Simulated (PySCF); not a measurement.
Lowest empty level (eV) of eight silicon and germanium compounds: PBE beside M06-2X, computed with PySCF for isolated molecules in the bases named; differences from unrounded values. The eight are the first of their class met in an unordered collection, after screening for sound electronic states; none was chosen by its value. Each molecule has one DFT geometry for both levels.

```csv
molecule,basis,M06-2X,PBE,difference
"C₄H₇ClSi, SMILES CC([SiH3])=C=CCl",def2-TZVP,-0.04,-1.92,-1.88
"C2H8FNSi2, SMILES N([SiH3])[Si@@H](C=C)F",def2-TZVP,-0.01,-1.87,-1.86
"CH7ClGeSi, SMILES Cl[SiH2][CH2][GeH3]",def2-TZVP,0.93,-0.75,-1.68
"BF2H3O2Si, SMILES OB(O)[SiH](F)F",def2-TZVP,-0.06,-1.81,-1.75
"Si(H)(Cl)2(OMe) (CH4Cl2OSi), SMILES Cl[SiH](OC)Cl",def2-TZVP,1.24,-0.53,-1.77
"C2H4ClFSi2, SMILES C#C[Si@H](F)[SiH2]Cl",def2-TZVP,-0.54,-2.30,-1.75
"CH5F2NSi, SMILES N[SiH2]C(F)F",def2-TZVP,0.83,-0.70,-1.53
"C2H3Cl2FSi, SMILES F/C(=C/Cl)[SiH2]Cl",def2-TZVP,-0.54,-2.28,-1.74
```

PBE lies below M06-2X in 8 and above it in 0 of the eight; the mean signed difference is -1.75 and the largest -1.88 eV.
